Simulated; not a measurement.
A set of 12 reactions (redistribution), with CCSD(T)/CBS values in kJ/mol:

```csv
reaction,ΔE
`[F][Ga]([SH])[Br]` + `C[O][Mg][F]` → `[F][Ga]([F])[SH]` + `C[O][Mg][Br]`,16.9
`O=[CH][GaH][SiH3]` + `[CH3][Ge]([CH3])([F])[Cl]` → `[CH3][Ge]([F])([SiH3])[Cl]` + `[CH3][GaH][CH]=O`,15.0
`C[O][Ti]([F])([F])[F]` + `[CH3][Ga]([F])[F]` → `[CH3][Ti]([F])([F])[F]` + `C[O][Ga]([F])[F]`,130.0
`[CH3][Ga]([SH])[SH]` + `S[Si]S` → `[SH][Ga]([SH])[SH]` + `C[Si]S`,12.2
`CB[Si](Cl)(Cl)Cl` + `[CH3][Zn][S][Si](F)(F)F` → `[CH3][Zn][S][Si](Cl)(Cl)Cl` + `CB[Si](F)(F)F`,5.6
`C[CH]([SiH3])[InH2]` + `C=C(O)[SiH3]` → `C=[C]([SiH3])[InH2]` + `CC(O)[SiH3]`,16.3
`[CH3][In]([CH3])[SeH]` + `C[BH][AlH][OH]` → `[OH][AlH][BH][SeH]` + `[CH3][In]([CH3])[CH3]`,39.1
`[F][Ga]([SH])[Br]` + `CN(C)[SiH](O)O` → `C[N](C)[Ga]([F])[SH]` + `O[SiH](O)Br`,41.9
`[SiH3][SiH2][O][GeH3]` + `CS[SiH2]I` → `[GeH3][S][SiH2]I` + `CO[SiH2][SiH3]`,32.7
`[CH3][In]([CH3])[SeH]` + `[OH][SnH2][Cl]` → `[CH3][In]([CH3])[OH]` + `[Cl][SnH2][SeH]`,22.1
`[F][Ti]([Cl])([Cl])[SeH]` + `FC[SiH2][SeH]` → `[F][Ti]([F])([Cl])[SeH]` + `ClC[SiH2][SeH]`,-56.7
`C=[N][Ga]([Cl])[Cl]` + `F[B-]1(F)OC=CC=[O+]1` → `[Cl][Ga-]1([Cl])[O]C=CC=[O+]1` + `C=NB(F)F`,-60.4
```

Isolated molecules relaxed with PBE0-D4/def2-TZVP; ΔE leaves out vibrations. CCSD(T)/CBS adds triple-zeta CCSD(T) − MP2 to the extrapolated MP2 energy (def2 sets, frozen cores). This one scheme is used for every species. DFT in def2-TZVPP. B3LYP here is the variant with VWN-RPA as its local correlation; programs differ in this. def2 core potentials past Kr. For Br, Ga, Ge, I, In, Mg, Se, Sn, Ti outer-core shells are correlated without core-valence functions, which leaves a few kJ/mol of doubt a bond. Scalar relativity is left out up to krypton. Each species was taken in one conformer, which may not be the lowest. Close contacts that the SMILES don't draw, and that count in the energies: Cl···Zn 2.90 Å in `[CH3][Zn][S][Si](Cl)(Cl)Cl`.

Problem. Give the mean, mean absolute and largest difference (level minus CCSD(T)/CBS, kJ/mol) for: r2SCAN-D4, B3LYP-D4, ωB97M-V, PBE, r2SCAN, B3LYP, HF/def2-TZVPP, CCSD/def2-TZVPP, HF/def2-QZVPP, MP2/def2-QZVPP, SCS-MP2/def2-QZVPP, HF/CBS(def2), MP2/CBS(def2), CCSD/CBS(def2). (Best estimate.)

Solution. The calculation gave: 
```
             level  mean  mean absolute  largest
         r2SCAN-D4   2.2            3.9      8.2
          B3LYP-D4   1.6            3.4      8.3
           ωB97M-V   0.7            2.8      8.5
               PBE   2.3            4.6     13.8
            r2SCAN   2.2            4.0      8.2
             B3LYP   2.0            4.1     10.5
     HF/def2-TZVPP   0.1           13.3     33.1
   CCSD/def2-TZVPP  -1.0            4.7      7.0
     HF/def2-QZVPP   0.1           13.1     33.7
    MP2/def2-QZVPP   0.5            2.0      4.0
SCS-MP2/def2-QZVPP  -0.6            2.2     -5.7
      HF/CBS(def2)   0.1           13.2     33.8
     MP2/CBS(def2)   0.7            2.5      4.5
    CCSD/CBS(def2)  -0.7            2.4     -6.2
```

The largest T1 diagnostic in the set is 0.024, for `[F][Ti]([Cl])([Cl])[SeH]` (customary mark 0.02).

CCSD(T)/CBS is a level of theory with its own doubt, and the functionals carry their triple-zeta basis error, so these figures describe this set and don't rank the functionals.

Wall-clock times of runs on species here (5 to 15 atoms): PBE0-D4/def2-TZVPP single point (46 runs), 1.4 to 7.5 s each on 2 to 4 threads, plus one NVIDIA H100 GPU for 6 of the runs; B3LYP-D4/def2-TZVPP single point (46 runs), 2 to 11 s each on 2 to 4 threads, plus one NVIDIA H100 GPU for 6 of the runs; wB97M-V/def2-TZVPP single point (46 runs), 2.9 to 22 s each on 2 to 4 threads, plus one NVIDIA H100 GPU for 6 of the runs; MP2/def2-QZVPP single point (43 runs), 3 to 55 s each on 2 to 4 threads, plus one NVIDIA H100 GPU for 5 of the runs; CCSD(T)/def2-TZVPP single point (44 runs), 3.7 s to 22 min each on 2 to 4 threads, plus one NVIDIA H100 GPU for 5 of the runs; CCSD(T)/def2-QZVPP single point, 11 min on 2 threads. They ran on various AMD EPYC, Arm Neoverse and Intel Xeon processors (where recorded). Some hosts and some GPUs were shared, so the times are rough. The program was a development build.
